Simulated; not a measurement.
Ac80+, 9 electrons, occupied as [He] 2s2 2p5. Calculated with a radial shooting solver on a logarithmic mesh with Libxc functionals: Dirac Kohn-Sham, PBE, spin-unpolarised, spherical densities, finite nucleus; open shells fill j = l - 1/2 first; Fermi nuclear charge, rms radius 5.6697 fm.

Unscreened Slater integrals over Kohn-Sham orbitals (eV). Large and small components are both included. Empty in this configuration: 3s1/2.

\begin{tabular}{lr}
integral & value \\ \hline
F0(2p3/2,2p3/2) & 436.91 \\
F2(2p3/2,2p3/2) & 208.01 \\
F0(2p3/2,2p1/2) & 474.29 \\
G2(2p3/2,2p1/2) & 197.90 \\
F0(2p3/2,2s1/2) & 426.37 \\
G1(2p3/2,2s1/2) & 241.21 \\
F0(2p3/2,1s1/2) & 595.21 \\
G1(2p3/2,1s1/2) & 97.856 \\
F0(2p3/2,3s1/2) & 225.55 \\
G1(2p3/2,3s1/2) & 23.868 \\
F0(2p1/2,2p1/2) & 527.35 \\
F0(2p1/2,2s1/2) & 462.12 \\
G1(2p1/2,2s1/2) & 229.27 \\
F0(2p1/2,1s1/2) & 739.96 \\
G1(2p1/2,1s1/2) & 119.66 \\
F0(2p1/2,3s1/2) & 233.67 \\
G1(2p1/2,3s1/2) & 24.541 \\
F0(2s1/2,2s1/2) & 423.74 \\
F0(2s1/2,1s1/2) & 621.43 \\
G0(2s1/2,1s1/2) & 81.433 \\
F0(2s1/2,3s1/2) & 225.22 \\
G0(2s1/2,3s1/2) & 22.876 \\
F0(1s1/2,1s1/2) & 1822.1 \\
F0(1s1/2,3s1/2) & 274.32 \\
G0(1s1/2,3s1/2) & 19.948 \\
F0(3s1/2,3s1/2) & 173.71 \\
\end{tabular}

Time and hardware: the run behind this took 0.05 s on one thread (processor not recorded).
